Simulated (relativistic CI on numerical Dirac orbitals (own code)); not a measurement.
## Line list: Electric-dipole lines, No III

Computed by Dirac-Coulomb-Breit CI, orbitals from a KLI potential per configuration, a model potential for QED, valence Slater integrals scaled by 0.85, P86 correlation estimate, and configurations built on the next ion tied to the tabulated ionisation energy (semi-empirical) (own radial code, finite nucleus).

Configuration list (outside the closed core [Xe] 4f14 5d10 6s2): 5f14 6p6, 5f13 6p6 6d, 5f13 6p6 7s, 5f13 6p6 7p, 5f13 6p6 7d, 5f13 6p6 8s, 5f13 6p6 6f, 5f13 6p6 7f, 5f12 6p6 6d2, 5f12 6p6 7s2, 5f12 6p6 6d 7s, 5f14 6p5 6d, 5f13 6p6 8p, 5f12 6p6 6f2, 5f12 6p6 7s 7p, 5f13 6p6 8d, 5f12 6p6 6d 6f, 5f13 6p6 5g, 5f12 6p6 6d 7p, 5f13 6p6 8f, 5f14 6p5 6f, 5f14 6p4 6d2, 5f14 6p5 7s, 5f12 6p6 7p2. Levels of other configurations are missing.

| λ vac (nm) | Lower | Upper | A (s⁻¹) | log gf | S velocity/length |
| --- | --- | --- | --- | --- | --- |
| 107.71 | 5f13 6p6 6d 3H°_5 [5] | 5f13 6p6 6f 1I_6 [232] | 1.16e+09 | 0.42 | 0.95 |
| 111.31 | 5f13 6p6 6d 3H°_6 [7] | 5f13 6p6 6f 3I_7 [236] | 1.24e+09 | 0.54 | 0.92 |
| 117.42 | 5f13 6p6 6d 3F°_4 [13] | 5f13 6p6 6f 3G_5 [228] | 7.97e+08 | 0.26 | 0.92 |
| 118.86 | 5f13 6p6 6d 3G°_5 [15] | 5f13 6p6 6f 3H_6 [227] | 8.83e+08 | 0.39 | 0.88 |
| 175.97 | 5f13 6p6 7p 3G_4 [25] | 5f13 6p6 7d 3G°_4 [121] | 5.04e+08 | 0.32 | 0.89 |
| 176.06 | 5f13 6p6 7p 3D_3 [23] | 5f13 6p6 7d 3D°_3 [119] | 6.75e+08 | 0.34 | 0.88 |
| 178.56 | 5f13 6p6 7p 3G_4 [25] | 5f13 6p6 7d 3H°_5 [115] | 9.35e+08 | 0.69 | 0.85 |
| 179.53 | 5f13 6p6 7p 3D_3 [23] | 5f13 6p6 7d 3P°_2 [109] | 9.43e+08 | 0.36 | 0.82 |
| 185.02 | 5f13 6p6 7s 3F°_4 [2] | 5f13 6p6 7p 3F_4 [31] | 4.23e+08 | 0.29 | 0.92 |
| 187.00 | 5f13 6p6 7s 1F°_3 [3] | 5f13 6p6 7p 3F_4 [31] | 3.02e+08 | 0.15 | 0.95 |
| 187.18 | 5f13 6p6 7s 3F°_4 [2] | 5f13 6p6 7p 1F_3 [30] | 1.78e+08 | -0.18 | 0.90 |
| 187.39 | 5f13 6p6 7s 3F°_3 [12] | 5f13 6p6 7p 3F_3 [37] | 4.00e+08 | 0.17 | 0.92 |
| 188.76 | 5f13 6p6 7s 3F°_2 [11] | 5f13 6p6 7p 3F_2 [36] | 4.51e+08 | 0.08 | 0.92 |
| 189.20 | 5f13 6p6 7s 1F°_3 [3] | 5f13 6p6 7p 1F_3 [30] | 5.67e+08 | 0.33 | 0.93 |
| 189.97 | 5f13 6p6 7s 3F°_4 [2] | 5f13 6p6 7p 3G_5 [28] | 8.15e+08 | 0.69 | 0.96 |
| 191.14 | 5f13 6p6 7s 3F°_3 [12] | 5f13 6p6 7p 3G_4 [35] | 7.65e+08 | 0.58 | 0.97 |
| 191.74 | 5f13 6p6 7s 1F°_3 [3] | 5f13 6p6 7p 1D_2 [29] | 8.32e+08 | 0.36 | 0.89 |
| 229.43 | 5f13 6p6 7p 1F_3 [30] | 5f13 6p6 7d 1F°_3 [133] | 5.20e+08 | 0.46 | 0.87 |
| 229.79 | 5f13 6p6 7p 1F_3 [30] | 5f13 6p6 7d 3F°_4 [132] | 4.02e+08 | 0.46 | 0.85 |
| 230.36 | 5f13 6p6 7p 3G_5 [28] | 5f13 6p6 7d 3H°_6 [124] | 8.40e+08 | 0.94 | 0.85 |
| 232.08 | 5f13 6p6 7p 3F_4 [31] | 5f13 6p6 7d 3G°_5 [137] | 5.46e+08 | 0.69 | 0.86 |
| 233.12 | 5f13 6p6 7p 3F_4 [31] | 5f13 6p6 7d 3F°_4 [132] | 3.76e+08 | 0.44 | 0.87 |
| 257.89 | 5f13 6p6 7s 3F°_4 [2] | 5f13 6p6 7p 3G_4 [25] | 1.07e+08 | -0.02 | 0.88 |
| 259.90 | 5f13 6p6 7s 3F°_4 [2] | 5f13 6p6 7p 3D_3 [23] | 2.80e+08 | 0.30 | 0.85 |
| 260.76 | 5f13 6p6 7s 3F°_3 [12] | 5f13 6p6 7p 1D_2 [33] | 2.70e+08 | 0.14 | 0.85 |
| 261.74 | 5f13 6p6 7s 1F°_3 [3] | 5f13 6p6 7p 3G_4 [25] | 2.11e+08 | 0.29 | 0.95 |
| 270.81 | 5f13 6p6 6d 3H°_6 [7] | 5f13 6p6 7p 3G_5 [28] | 2.00e+08 | 0.38 | 0.67 |
| 278.17 | 5f13 6p6 6d 3H°_5 [20] | 5f13 6p6 7p 3G_4 [35] | 1.93e+08 | 0.31 | 0.67 |
| 290.20 | 5f13 6p6 7p 3G_5 [28] | 5f13 6p6 8s 3F°_4 [67] | 2.98e+08 | 0.53 | 0.98 |
| 383.04 | 5f13 6p6 6d 3H°_5 [5] | 5f13 6p6 7p 3G_4 [25] | 6.46e+07 | 0.11 | 0.61 |

Terms are leading LS components. Brackets give the number of a level in order of energy, since labels repeat. The list gives strong lines, with weight on those to low levels, without configurations that were not tied to measured data, among the lowest 300 of 4054 levels, so that lines to higher ones, which can be the strongest, are missing, and without lines across small gaps between configurations, and without 1 line that miss the measured interval by over 3.5 %, start from a term whose rates miss tabulated ones by over 60 %, have gauges far apart or, lacking measured levels, span too small a gap for the errors found; lines with a level outside our table were not tested and can miss by more. Levels whose partners in the same complex of configurations lie outside the list can be far off, and so can their lines. Rates are taken at the computed energies, electric ones in the length gauge. A velocity-to-length ratio far from 1 marks an uncertain rate.

Configurations that consist of the next ion and one excited electron were tied to the tabulated ionisation energy; Rydberg ones are usually within 1,000 to 3,000 cm⁻¹ and the lowest ones within about 6,000 (9,000 in d shells), while levels on excited terms of the next ion carry the error of that term, and the other configurations can be misplaced by 10,000 cm⁻¹ or more. Rates follow the energies as ν³ (E1, M1) or ν⁵ (E2), so rates, branching and lifetimes can be off by large factors. The fine structure of a lone outer electron comes out too small, for d and f at times inverted, and misplaced configurations move strength between like terms.

LS names give the leading component of a level, which can be under half, so a name can repeat, a term be missing and a line seem to break the LS rules.

Time and hardware: the run behind this needed 13 s (wall time) on one thread (processor not recorded).
